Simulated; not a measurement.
Ionisation of the dubnium ion Db+, [Rn] 5f14 6d2 7s2, to [Rn] 5f14 6d2 7s1 as the strength of local exchange is varied. All-electron calculation, Dirac Kohn-Sham, Slater X-alpha exchange (alpha = 2/3 is LDA exchange), no correlation, spin-unpolarised, spherical densities, finite nucleus; open shells fill j = l - 1/2 first; Fermi nuclear charge, rms radius 5.96 fm (estimated from 0.836 A^(1/3) + 0.57 fm). Program: a radial shooting solver on a logarithmic mesh with Libxc functionals.

alpha  E(Db+) (hartree)  exchange (hartree)  IE (eV)  -e of the level emptied (eV)  <r> of it (bohr)
0.626       -39652.7830           -549.9183   15.629                12.032 (7s1/2)             2.965
0.667       -39688.8172           -586.4948   15.970                12.356 (7s1/2)             2.942
0.906       -39899.5544           -801.0735   18.040                14.334 (7s1/2)             2.815
0.926       -39917.2422           -819.1354   18.219                14.506 (7s1/2)             2.805
1.002       -39984.5304           -887.9188   18.907                15.170 (7s1/2)             2.767
1.004       -39986.3028           -889.7321   18.925                15.188 (7s1/2)             2.766
1.04        -40018.2187           -922.3987   19.255                15.508 (7s1/2)             2.748

NIST Atomic Spectra Database: 14 +/- 1.6 eV (theoretical). The central value is not met in this range of alpha. Spin polarisation and multiplet splitting are left out, so open shells lie too high by an amount that depends on their filling.

Beside tabulated values, note that spin-unpolarised runs miss the spin-polarisation part of the exchange energy of open shells.

Cost: 14 timed runs behind this needed 0.25 to 0.27 s of wall time each (median 0.27 s), on one thread (processor not recorded).
